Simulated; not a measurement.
B$_{2}$Cl$_{4}$H$_{2}$O$_{2}$, SMILES `Cl[B-]1(Cl)[OH+][B-](Cl)(Cl)[OH+]1`. Charge 0, multiplicity 1.

```xyz
10

Cl   -0.993    2.466   -0.274
B     0.062    1.041   -0.382
Cl    1.598    1.247   -1.303
O     0.302    0.379    0.990
B    -0.322   -0.941    0.493
Cl    0.928   -2.212    0.225
Cl   -1.746   -1.419    1.442
O    -0.701   -0.226   -0.819
H     1.230    0.312    1.246
H    -0.358   -0.645   -1.618
```

List the harmonic frequencies (cm⁻¹, unscaled) at PBE0-D4/def2-TZVP. (An estimate is asked.)

The program gave: 53, 109, 169, 243, 254, 255, 297, 370, 397, 425, 538, 578, 597, 612, 729, 798, 863, 925, 967, 1018, 1059, 1161, 3817, 3820.

Is this a minimum?

Yes, all 24 modes are real.

Give the ideal-gas thermochemistry at 298.15 K and 1 bar (rigid rotor, harmonic oscillator; point group C2v, symmetry number 2).

Zero-point energy 119.9 kJ/mol; H(298) − E = 145.8 kJ/mol; entropy 393.8 J/(mol·K), of which translation 174.8, rotation 122.8, vibration 96.2; G(298) − E = 28.4 kJ/mol. Modes under 100 cm⁻¹ are hindered rotations or soft bends, so the harmonic entropy is rough.

Wall-clock times of runs on this molecule (10 atoms): PBE0-D4/def2-TZVP relaxation, 56 s; PBE0-D4/def2-TZVP vibrational analysis, 5 min. They ran on 4 threads of Intel Xeon Platinum 8488C. The hosts were shared, and the program was a development build.
